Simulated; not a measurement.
The same ligand exchange along the group Mg, Zn, Cd.

Gas-phase electronic energies from the program, PBE0-D4/def2-TZVP geometries. CBS: MP2 limit from def2 TZ/QZ plus the TZ coupled-cluster correction, frozen cores. This one scheme is used for every species. Elements past krypton have def2 core potentials. For Cd, Mg outer-core shells are correlated without core-valence functions, which leaves a few kJ/mol of doubt a bond. Scalar relativity is left out up to krypton. Each species was taken in one conformer, which may not be the lowest.

| reaction | CCSD/CBS(def2) (kJ/mol) | CCSD(T)/CBS(def2) (kJ/mol) |
| --- | --- | --- |
| `[NH2][Mg][NH2]` + silanol → `[NH2][Mg][O][SiH3]` + NH₃ | -106 | -105 |
| `[NH2][Zn][NH2]` + silanol → `[NH2][Zn][O][SiH3]` + NH₃ | -52 | -50 |
| `[NH2][Cd][NH2]` + silanol → `[NH2][Cd][O][SiH3]` + NH₃ | -44 | -43 |

Largest T1 diagnostic: 0.015, for `[NH2][Zn][NH2]`.

Wall times of runs on species here: PBE0-D4/def2-TZVP vibrational analysis (8 runs), 7.5 s to 2.3 min each. They ran on 2 to 4 threads of various AMD EPYC, Arm Neoverse and Intel Xeon processors (where recorded). Some shared hosts; development build.
